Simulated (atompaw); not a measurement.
# Ra PAW (atompaw): all-electron and pseudo phase curves

```
Element                 : Ra (Z = 88)
Generator               : atompaw 4.2.0.5
Type                    : PAW
Functional              : PBE
Relativity              : non-relativistic
Frozen core             : [Xe] 4f14 5d10 6s2
Valence charge          : 8
Reference configuration : 6p6 6d0 7s1.5 7p0.5
Partial waves           : 7s (bound): rc 3.00 bohr; 7s channel at 0.4 Ry: rc 3.00 bohr; 6p (bound): rc 2.70 bohr; 7p (bound): rc 3.00 bohr; 6d (bound, empty): rc 3.00 bohr; 6d channel at 4.4 Ry: rc 3.00 bohr; 5f channel at 0.45 Ry: rc 3.00 bohr; 5f channel at 2.75 Ry: rc 3.00 bohr
Local potential         : ultrasoft scheme with l = 4 at 0 Ry, radius 2.90 bohr
Core correction         : smooth core density matched at 2.15 bohr
Augmentation charge     : sinc compensation charge, radius 2.65 bohr; PAW radius 3.00 bohr; waves and projectors: custom rrkj gramschmidtortho
```

The phase is arctan(r·u′/u) with u = r·R(r), unwrapped; energies in Ry, scanned from -3 to 5 Ry. A pole is an energy at which the radial function vanishes at the test radius. The pseudo phase is shifted by a multiple of π to meet the all-electron one at the reference energy, and phase errors are pseudo minus all-electron; the curves can meet again beyond the range given. Levels narrower than the energy grid can be missing from the lists of poles.

```
channel  radius (bohr)  reference energy (Ry)  poles, all-electron  poles, pseudo  unbroken range about the reference energy with phases within 0.05 rad  phase error 1 Ry above the reference energy (rad)
      s           3.02                  -0.24          -1.84, 4.21    -1.91, 2.80                                                            -2.0 to 2.3                                             -0.001
      p           3.02                  -0.11                -0.79          -0.79                                                        the whole range                                             +0.001
      d           3.02                  -0.22                 1.13           1.10                                                        the whole range                                             -0.004
      f           3.02                   0.45           0.13, 4.15     0.15, 4.38                                                             0.1 to 1.5                                             +0.045
```

Note: ghost state, extra bound levels that the all-electron valence spectrum of the same l lacks: s at -30.3 eV. A true bound ghost makes a file unfit for plane-wave use.

Phases in the d channel:

```json
{"E (Ry)": "-3.00", "all-electron": "1.358", "pseudo": "1.356"}
{"E (Ry)": "-2.52", "all-electron": "1.332", "pseudo": "1.330"}
{"E (Ry)": "-2.04", "all-electron": "1.294", "pseudo": "1.292"}
{"E (Ry)": "-1.56", "all-electron": "1.232", "pseudo": "1.229"}
{"E (Ry)": "-1.08", "all-electron": "1.106", "pseudo": "1.103"}
{"E (Ry)": "-0.60", "all-electron": "0.718", "pseudo": "0.715"}
{"E (Ry)": "-0.12", "all-electron": "-0.692", "pseudo": "-0.692"}
{"E (Ry)": "0.36", "all-electron": "-1.335", "pseudo": "-1.337"}
{"E (Ry)": "0.84", "all-electron": "-1.513", "pseudo": "-1.516"}
{"E (Ry)": "1.32", "all-electron": "-1.602", "pseudo": "-1.607"}
{"E (Ry)": "1.80", "all-electron": "-1.669", "pseudo": "-1.674"}
{"E (Ry)": "2.28", "all-electron": "-1.736", "pseudo": "-1.743"}
{"E (Ry)": "2.76", "all-electron": "-1.826", "pseudo": "-1.835"}
{"E (Ry)": "3.24", "all-electron": "-1.994", "pseudo": "-2.007"}
{"E (Ry)": "3.72", "all-electron": "-2.491", "pseudo": "-2.510"}
{"E (Ry)": "4.20", "all-electron": "-3.772", "pseudo": "-3.774"}
{"E (Ry)": "4.68", "all-electron": "-4.319", "pseudo": "-4.320"}
```

The atompaw run behind this took 0.99 s of wall time on one thread (processor not recorded).
